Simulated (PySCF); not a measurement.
How do the members of this family differ from one of them?

PySCF, CAM-B3LYP/def2-SVPD, density fitting, gas phase; each molecule at its own PBE0-D3(BJ)/def2-SVP geometry, one conformer. Singlet excitations by full TDDFT with frozen cores and triplets by Tamm–Dancoff TDDFT. 

Reference: `[NH3]->[Ga]([Cl])([Cl])[Cl]`, with HOMO energy -10.07 eV, LUMO energy -0.40 eV, lowest singlet excitation 6.72 eV, lowest triplet excitation 6.40 eV, mean polarisability 78.9 au and dipole moment 6.16 D.

Changes against it:

| molecule | change | Δ HOMO energy (eV) | Δ LUMO energy (eV) | Δ lowest singlet excitation (eV) | Δ lowest triplet excitation (eV) | Δ mean polarisability (au) | Δ dipole moment (D) |
| --- | --- | --- | --- | --- | --- | --- | --- |
| [SH2]->[Ga]([Cl])([Cl])[Cl] | donor: NH3 to H2S | -0.23 | -0.15 | -0.21 | -0.25 | +12.0 | -1.51 |
| [CH3][Sb]([CH3])([CH3])->[Ga]([Cl])([Cl])[Cl] | donor: NH3 to SbMe3 | +1.03 | +0.46 | -0.44 | -0.91 | +71.0 | +1.92 |
| CC#[N]->[Ga]([Cl])([Cl])[Cl] | donor: NH3 to NCMe | +0.30 | +0.15 | +0.05 | -0.06 | +19.2 | +3.54 |
| [PH3]->[Ga]([Cl])([Cl])[Cl] | donor: NH3 to PH3 | -0.06 | +0.07 | -0.12 | -0.15 | +17.9 | -0.21 |
| C[N+]#[C-]->[Ga]([Cl])([Cl])[Cl] | donor: NH3 to CNMe | +0.29 | -0.19 | -0.17 | -0.17 | +20.8 | +3.41 |
| C[NH](C)->[Ga]([Cl])([Cl])[Cl] | donor: NH3 to NHMe2 | +0.08 | +0.47 | +0.13 | +0.11 | +21.5 | +0.35 |
| C[S](C)->[Ga]([Cl])([Cl])[Cl] | donor: NH3 to SMe2 | +0.17 | +0.26 | -0.06 | -0.27 | +34.2 | +0.01 |

Rows whose labels were lost:

| row | Δ HOMO energy (eV) | Δ LUMO energy (eV) | Δ lowest singlet excitation (eV) | Δ lowest triplet excitation (eV) | Δ mean polarisability (au) | Δ dipole moment (D) |
| --- | --- | --- | --- | --- | --- | --- |
| P | +0.04 | +0.27 | +0.07 | +0.06 | +10.7 | +0.18 |
| Q | -0.21 | -0.32 | -0.17 | -0.18 | -3.8 | -1.25 |
| R | +0.48 | +0.15 | -0.55 | -0.74 | +41.2 | +0.20 |

Problem. Which row belongs to which of `[OH2]->[Ga]([Cl])([Cl])[Cl]` (donor: NH3 to H2O), `C[NH2]->[Ga]([Cl])([Cl])[Cl]` (donor: NH3 to NH2Me) and `C[Se](C)->[Ga]([Cl])([Cl])[Cl]` (donor: NH3 to SeMe2)?

Solution. P = `C[NH2]->[Ga]([Cl])([Cl])[Cl]`, Q = `[OH2]->[Ga]([Cl])([Cl])[Cl]` and R = `C[Se](C)->[Ga]([Cl])([Cl])[Cl]`. P and Q are told apart most clearly by the mean polarisability (+10.7 against -3.8 au); P and R are told apart most clearly by the mean polarisability (+10.7 against +41.2 au); Q and R are told apart most clearly by the mean polarisability (-3.8 against +41.2 au); P comes close to the labelled row of `C[NH](C)->[Ga]([Cl])([Cl])[Cl]` in every column; Q lies nearest to the labelled row of `[SH2]->[Ga]([Cl])([Cl])[Cl]`.

Problem. Which row has the smallest HOMO–LUMO gap and which the largest, and does the HOMO or the LUMO shift more there?

Solution. Smallest, counted from the reference: `[CH3][Sb]([CH3])([CH3])->[Ga]([Cl])([Cl])[Cl]`, -0.57 eV (HOMO +1.03, LUMO +0.46), the larger shift being that of the HOMO. Largest: `C[NH](C)->[Ga]([Cl])([Cl])[Cl]`, +0.39 eV (HOMO +0.08, LUMO +0.47), the larger shift being that of the LUMO.

Problem. Fit a straight line for the change of the lowest triplet excitation against that of the lowest singlet excitation over the labelled rows, and test it on P, Q and R.

Solution. Over the 7 labelled rows the slope is 1.58 eV/eV, the intercept -0.06 eV, r = 0.92 and the standard error 0.14 eV. P: predicted +0.05, computed +0.06 eV; Q: predicted -0.33, computed -0.18 eV; R: predicted -0.93, computed -0.74 eV. The mean miss is 0.11 eV, against 0.29 eV for guessing the labelled rows' mean: the line carries over to these rows.

Run times: 11 timed runs behind this (TDDFT CAM-B3LYP/def2-SVPD; inputs of 7 to 17 atoms) took 37 s to 6.1 min of wall time each (median 1.7 min), on one thread of various Arm Neoverse and Intel Xeon processors. The hosts were shared with other jobs.
